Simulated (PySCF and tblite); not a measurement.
Values are calculated unless marked as measured or tabulated.
C10H12, numbered as in [CH2:1]=[CH:2][c:3]1[cH:4][cH:5][cH:6][cH:7][c:8]1[CH2:9][CH3:10].

Free energies: PBE0-D3(BJ)/6-31G* on GFN2-xTB structures plus GFN2-xTB thermal terms, symmetry and mirror images included. Conformers within 2.5 kcal/mol (GFN2-xTB free energy) were kept, 6 at most. GIAO shieldings: PBE0/6-31G*. Shifts are against TMS (¹H), TMS (¹³C) at the same level; of two unlike H on one atom, a is the less shielded. Run with PySCF (density fitting) and tblite.

Q: Predict the averaged NMR shifts at 298.15 K.

A: ¹H: 7.57 (H4, 1H), 7.33 (H6, 1H), 7.33 (H5, 1H), 7.28 (H7, 1H), 7.26 (H2, 1H), 5.72 (H1a, 1H), 5.44 (H1b, 1H), 2.79 (H9, 2H), 1.24 (H10, 3H) ppm. ¹³C: 134.4 (C8), 131.3 (C2), 130.6 (C3), 123.2 (C7), 122.4 (C6), 122.0 (C4), 120.7 (C5), 112.4 (C1), 30.0 (C9), 17.8 (C10) ppm.

Q: How do the conformers differ?

A: Torsions listed: C1–C2–C3–C4, C3–C8–C9–C10. Of a mirror pair one member is shown.
| conformer | shape | weight % |
| --- | --- | --- |
| 1 | 34°, 73° | 60.6 |
| 2 | 35°, -92° | 31.0 |
| 3 | 37°, 171° | 8.4 |

| signal | 1 | 2 | 3 | average |
| --- | --- | --- | --- | --- |
| H1a | 5.75 | 5.68 | 5.67 | 5.72 |
| H1b | 5.44 | 5.44 | 5.43 | 5.44 |
| H2 | 7.26 | 7.28 | 7.19 | 7.26 |
| H4 | 7.58 | 7.56 | 7.56 | 7.57 |
| H5 | 7.34 | 7.30 | 7.34 | 7.33 |
| H6 | 7.32 | 7.34 | 7.41 | 7.33 |
| H7 | 7.27 | 7.28 | 7.34 | 7.28 |
| H9 | 2.81 | 2.75 | 2.88 | 2.79 |
| H10 | 1.20 | 1.27 | 1.38 | 1.24 |
| C1 | 112.1 | 113.0 | 112.3 | 112.4 |
| C2 | 131.4 | 131.1 | 131.8 | 131.3 |
| C3 | 130.5 | 130.5 | 132.0 | 130.6 |
| C4 | 122.1 | 121.9 | 121.7 | 122.0 |
| C5 | 120.8 | 120.7 | 120.4 | 120.7 |
| C6 | 122.3 | 122.4 | 122.2 | 122.4 |
| C7 | 123.6 | 123.5 | 119.1 | 123.2 |
| C8 | 134.7 | 134.4 | 132.3 | 134.4 |
| C9 | 30.8 | 29.5 | 26.8 | 30.0 |
| C10 | 17.9 | 18.9 | 12.9 | 17.8 |

Shifts are unscaled: against experiment ¹³C can be off by 15 ppm or more and ¹H by 0.8 ppm.

Run time: the run behind this (22 atoms in its input) needed 66 s of wall time on one thread of Intel Xeon 6975P-C. The host was shared with other jobs.
